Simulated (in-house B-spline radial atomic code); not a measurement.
# RPA and G0W0 on HSE06: Ds⁵⁺

Configuration [Rn] 5f14 6d5, highest spin, mean-field start HSE06. Computed with a B-spline radial code for spherical atoms: all electrons, scalar-relativistic (spin-free one-electron X2C), finite nucleus, each spin shell either full or empty, empty states to l = 9 with an (l + 1/2)⁻⁴ tail; G0W0 by contour deformation at full frequency.

Without the two-electron picture change, the correlation of inner shells comes somewhat too large for so heavy an element.

Command:
```bash
python run_gw.py task.json out
```
Settings (radii: box in bohr, nucleus in fm):
```
Z                        110
electrons                105
configuration            [Rn] 5f14 6d5
hamiltonian              x2c
method                   hse06
lmax                     9
rms_radius               6.05221
spin_polarised           True
box_radius               10.43
intervals                66
```

Run time, properties included: 8.2 s on 1 thread of AMD EPYC 9R45 96-Core Processor (Zen 5) (shared host).

Energies (hartree):

```csv
term,value
mean-field total,-44769.91159
Hartree-Fock functional on these orbitals,-44756.74175
direct second order,-11.438
second-order exchange,2.7668
SOSEX correction,2.6375
```

Problem. What is the RPA correlation energy, and what remains with SOSEX?

Solution. RPA gives -10.19 hartree (-2.64 eV per electron); RPA + SOSEX gives -7.5522, and the second-order doubles -8.6708 hartree (no singles). SOSEX takes back 26 % of the RPA value.

Quasi-particle levels (eV):

```csv
level,occupied,mean field,Σx - vxc,Σc,QP weight,G0W0
6d up,yes,-64.09,-5.22,?,?,?
6d down,no,-57.15,7.30,-3.34,0.906,-53.20
```

G0W0 = mean field + (Σx - vxc) + Σc, with Σc (partial-wave tail included) taken at the quasi-particle energy. Only the outer levels were computed. Levels of low weight are left out.

Problem. Where does G0W0 put 6d up?

Solution. At -69.65 eV, with Σc = -0.34 eV and a quasi-particle weight of 0.849. The tabulated removal energy is 65 ± 2 eV (NIST, tabulated theory); the calculation leaves out spin-orbit coupling, Breit and QED terms, and what these don't explain is the method's own error.
